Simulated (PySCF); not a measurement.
# Computed structure and properties of [Ce(MeCOO)]2+

System: [Ce(MeCOO)]2+ (singlet in the valence; each metal's 4f electrons, 1 of them, lie in its core potential, out of spins and levels); start: template (Cs). Method: PySCF 2.14.0, RKS BP86, Ce lcecp-1-SVP with ECP47, O def2-SVP, C def2-SVP, H def2-SVP; non-relativistic Hamiltonian with scalar-relativistic core potentials where named; density fitting; no spin-orbit coupling.

Input of the relaxation:

```python
mol = gto.M(atom='''
Ce     0.00000     0.00000    -0.88684
O      1.10000     0.00000     1.41096
O     -1.10000     0.00000     1.41096
C      0.00000     0.00000     2.04096
C      0.00000     0.00000     3.55096
H     -1.02770     0.00000     3.91426
H      0.51380    -0.89000     3.91426
H      0.51380     0.89000     3.91426''',
    basis={'Ce': 'lcecp-1-SVP', 'O': 'def2-SVP', 'C': 'def2-SVP', 'H': 'def2-SVP'},
    ecp={'Ce': 'lcecp-1-SVP'},
    charge=2, spin=0)
mf = dft.RKS(mol, xc='B88,P86')
mf.grids.atom_grid = (50, 194)  # f atoms: unpruned, at least (60, 302)
mf = mf.density_fit()  # fitting sets: Ce AutoAux, O def2-universal-JKFIT, C def2-universal-JKFIT, H def2-universal-JKFIT
mf.conv_tol = 1e-08; mf.max_cycle = 55
mf.kernel(dm0)  # dm0: converged density of the start geometry
# quasi-Newton relaxation in Cartesian coordinates to a largest gradient under 0.00045 Eh/bohr, steps kept in the point group
```

Run from Python with OMP_NUM_THREADS=2; the lines above give its settings. Where DIIS fails, smearing, a level shift and second-order steps follow.
It took 34 s on 2 threads of Arm Neoverse V1, with other jobs on the host, from the converged density of the start.

Course of the relaxation:

```json
{"step": "0", "energy above end (eV)": "1.0209", "largest force component within the symmetry (eV/Å)": "3.696"}
{"step": "1", "energy above end (eV)": "0.4914", "largest force component within the symmetry (eV/Å)": "3.352"}
{"step": "2", "energy above end (eV)": "0.0682", "largest force component within the symmetry (eV/Å)": "2.218"}
{"step": "3", "energy above end (eV)": "0.0156", "largest force component within the symmetry (eV/Å)": "0.976"}
{"step": "4", "energy above end (eV)": "0.0003", "largest force component within the symmetry (eV/Å)": "0.088"}
{"step": "5", "energy above end (eV)": "0.0001", "largest force component within the symmetry (eV/Å)": "0.028"}
{"step": "6", "energy above end (eV)": "0.0000", "largest force component within the symmetry (eV/Å)": "0.022"}
```

Relaxed geometry (Cs):

```xyz
8

Ce    0.0178    0.0000   -0.6152
O     1.0932    0.0000    1.3326
O    -1.1065    0.0000    1.3119
C    -0.0160    0.0000    2.0505
C    -0.0280    0.0000    3.5128
H    -1.0585    0.0000    3.9123
H     0.5491   -0.8818    3.8824
H     0.5491    0.8818    3.8824
```

```tsv
contact	Å
Ce1–O2 (MeCOO)	2.225
```

On the finer grid (75, 302):

- HOMO: -17.44 eV
- LUMO: -13.41 eV
- Dipole about the centre of mass: 2.54 D
- Set of Mulliken populations of Ce1 outside the core potential: s 2.10, p 6.08, d 0.90, f 0.06
- D3(BJ) dispersion energy (not in the energies): -0.270 eV

| atom | Mulliken (e) | Löwdin (e) | spin (e) |
| --- | --- | --- | --- |
| Ce1 | 1.86 | 1.75 | 0.00 |
| O2 | -0.31 | -0.14 | 0.00 |
| O3 | -0.31 | -0.14 | 0.00 |
| C4 | 0.26 | 0.21 | 0.00 |
| C5 | 0.01 | -0.03 | 0.00 |
| H6 | 0.15 | 0.10 | 0.00 |
| H7 | 0.17 | 0.13 | 0.00 |
| H8 | 0.17 | 0.13 | 0.00 |

The 4f levels lie in the core potential and are missing. Their spin isn't counted.

On the grid (50, 194), as all that follows. Harmonic modes: a minimum within the noise of the softest modes; lowest 50 cm⁻¹ (negative: unstable), highest 3116 cm⁻¹, zero-point energy 1.308 eV.

Taking off one MeCOO (charge -1, singlet; the rest: singlet) in vacuum, both parts rigid, costs 24.15 eV; the small basis without counterpoise inflates it. Most of it is the attraction of opposite charges; other ways to part are cheaper, and one spin state was tried for the rest.

Rigid scan of MeCOO along the line from its metal:

```csv
distance to the donors' midpoint (Å),energy (eV)
1.64,1.378
1.74,0.544
1.84,0.121
1.94,0.000
2.04,0.098
2.14,0.348
2.34,1.114
```

One start shape was tried, so this needn't be the lowest isomer.

An lcecp potential fixes the number of 4f electrons, so in runs with it no electron can move into or out of that shell.
